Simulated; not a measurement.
Sc III, configuration [Ar] 3d1. Calculated with a radial shooting solver on a logarithmic mesh with Libxc functionals: non-relativistic Kohn-Sham, XLYP, spin-polarised, spherical densities, point nucleus; open shells are filled with parallel spins first.

Radial electron density D(r) = 4 pi r^2 rho(r):

```
   r/bohr * D(r) (the largest magnitude, 26.2, reaches the edge; | marks zero)
 0.005701 |   *
 0.007306 |     *
 0.009362 |         *
    0.012 |             *
  0.01537 |                   *
   0.0197 |                           *
  0.02545 |                                   *
  0.03261 |                                           *
  0.04179 |                                                 *
  0.05355 |                                                   *
  0.06862 |                                               *
  0.08794 |                                         *
   0.1127 |                                     *
   0.1444 |                                        *
   0.1851 |                                                 *
    0.239 |                                                      *
   0.3063 |                                                *
   0.3925 |                                *
    0.503 |                 *
   0.6446 |              *
    0.826 |                 *
    1.059 |                 *
    1.356 |           *
    1.738 |     *
    2.245 | *
    2.877 *
    3.687 *
    4.725 *
    6.055 *
```

D(r) has 3 maxima, at r = 0.0510, 0.241, 0.939 bohr, and minima at 0.116, 0.614 bohr, inside which lie 2.15, 10.40 electrons.

The run behind this took 0.2 s of wall time on one thread of Intel Xeon Platinum 8259CL. The host was shared, so the time is rough.
